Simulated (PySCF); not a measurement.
Cl3H2NTi, multiplicity 1. Atoms are numbered in the order given.

```xyz
7

Ti     0.1907     0.0283     0.0000
Cl    -0.4939     0.9849    -1.8308
Cl    -0.4939     0.9849     1.8308
Cl    -0.3887    -2.0801     0.0000
N      2.0071     0.1368     0.0000
H      2.5781     0.1467    -0.8434
H      2.5781     0.1467     0.8434
```

Geometry: PBE0-D3(BJ)/def2-SVP. The spin state was assumed, not searched. The isomer is the one that the SMILES or the coordinates give; other isomers of the formula were not compared. One conformer was computed; it need not be the lowest.

Level of theory: HF/def2-TZVP (PySCF).

ESP charges are fitted to the potential on shells at 1.4 to 2.0 van der Waals radii. Atomic charges (e):

```tsv
atom	IAO	ESP fit	meta-Löwdin	Mulliken	Löwdin
Ti1	1.71	0.74	1.65	1.64	?
Cl2	-0.47	-0.20	-0.46	-0.44	?
Cl3	-0.47	-0.20	-0.46	-0.44	?
Cl4	-0.48	-0.22	-0.47	-0.45	?
N5	-0.87	-0.96	-0.77	-0.87	?
H6	0.29	0.42	0.26	0.28	?
H7	0.29	0.42	0.26	0.28	?
```

Complete the blanks. (The exact figures need the calculation; the answer reports its results.)


- Ti1, Löwdin: -0.22
- Cl2, Löwdin: 0.09
- Cl3, Löwdin: 0.09
- Cl4, Löwdin: 0.07
- N5, Löwdin: -0.36
- H6, Löwdin: 0.17
- H7, Löwdin: 0.17
